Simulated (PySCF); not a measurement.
A calculated (PBE0, PySCF 2.14, x2c-TZVPPall, the spin-free X2C one-electron Hamiltonian (Gaussian nucleus)) atom or ion has these occupied shells.

| shell | electrons | orbital energy (eV) | rms radius, mean of both spins (bohr) |
| --- | --- | --- | --- |
| 1s α | 1 | -98382.6 | 0.0169 |
| 1s β | 1 | -98382.6 | 0.0169 |
| 2s α | 1 | -17962.1 | 0.0683 |
| 2s β | 1 | -17962.1 | 0.0683 |
| 2p α | 3 | -15329.7 | 0.0635 |
| 2p β | 3 | -15329.6 | 0.0635 |
| 3s α | 1 | -4432.9 | 0.174 |
| 3s β | 1 | -4432.9 | 0.174 |
| 3p α | 3 | -3681.9 | 0.178 |
| 3p β | 3 | -3681.9 | 0.178 |
| 3d α | 5 | -2918.3 | 0.163 |
| 3d β | 5 | -2918.3 | 0.163 |
| 4s α | 1 | -1074.7 | 0.379 |
| 4s β | 1 | -1074.7 | 0.379 |
| 4p α | 3 | -826.19 | 0.405 |
| 4p β | 3 | -826.15 | 0.405 |
| 4d α | 5 | -540.24 | 0.428 |
| 4d β | 5 | -540.21 | 0.428 |
| 4f α | 7 | -233.56 | 0.443 |
| 4f β | 7 | -233.53 | 0.443 |
| 5s α | 1 | -217.45 | 0.816 |
| 5s β | 1 | -217.34 | 0.816 |
| 5p α | 3 | -143.81 | 0.922 |
| 5p β | 3 | -143.70 | 0.922 |
| 5d α | 5 | -58.532 | 1.15 |
| 5d β | 5 | -58.371 | 1.15 |
| 6s α | 1 | -33.155 | 1.96 |
| 6s β | 1 | -32.079 | 1.96 |
| 6p α | 3 | -17.664 | 2.49 |
| 6p β | 2 | -16.865 | 2.49 |

Problem. Name the element and its charge.

Solution. Rn⁺ (radon, charge +1), in [Xe] 4f14 5d10 6s2 6p5, 2P determinant.
